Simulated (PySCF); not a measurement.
## A series of derivatives of [SiH3][SiH2][GeH3]

Parent skeleton `[SiH3:1][SiH2:2][GeH3:3]`; one hydrogen on atom 2 is replaced by X. Hydrogens on one atom are averaged.

- σ from GIAO-PBE0/pcSseg-1
- structure optimised with PBE0-D3(BJ)/def2-SVP
- program: PySCF 2.14
- gas phase, equivalent nuclei averaged, one computed conformer, relativity neglected

Scale: ²⁹Si and ¹H vs TMS; ⁷³Ge vs GeMe4 (reference shieldings calculated alike).

Parent (X = H): Si1 -103.8, Si2 -110.3, Ge3 -336.6, H(Si1) 3.65, H(Si2) 3.55, H(Ge3) 3.61 ppm. Effects are Δδ = δ(X) − δ(H), positive for deshielding.

(1) Give Δδ (ppm) for X = 2-thienyl, CH2SiH3, COCH3, B(OH)2.

(2) Which position responds most, and to which substituents?

Results:

(1) 
```tsv
X	SMILES	Si1	Si2	Ge3	H(Si1)	H(Si2)	H(Ge3)
2-thienyl	[SiH3][Si@@H]([GeH3])c1cccs1	+4.6	+34.7	-4.1	-0.01	+1.27	+0.21
CH2SiH3	[SiH3]C[Si@@H]([SiH3])[GeH3]	-0.1	+41.8	+2.2	-0.02	+0.74	-0.02
COCH3	CC(=O)[Si@@H]([SiH3])[GeH3]	+1.7	+37.6	-3.0	+0.09	+0.97	-0.03
B(OH)2	OB(O)[Si@H]([SiH3])[GeH3]	+2.4	-11.6	+4.7	+0.01	-0.23	-0.02
```

(2) Si2: from -11.6 ppm with B(OH)2 to +41.8 ppm with CH2SiH3.

Cost: 5 timed runs behind this (PBE0/pcSseg-1 NMR shielding; inputs of 11 to 18 atoms) needed 14 to 89 s of wall time each (median 71 s), on one thread of various Arm Neoverse and Intel Xeon processors. The hosts were shared with other jobs, which can slow a run.
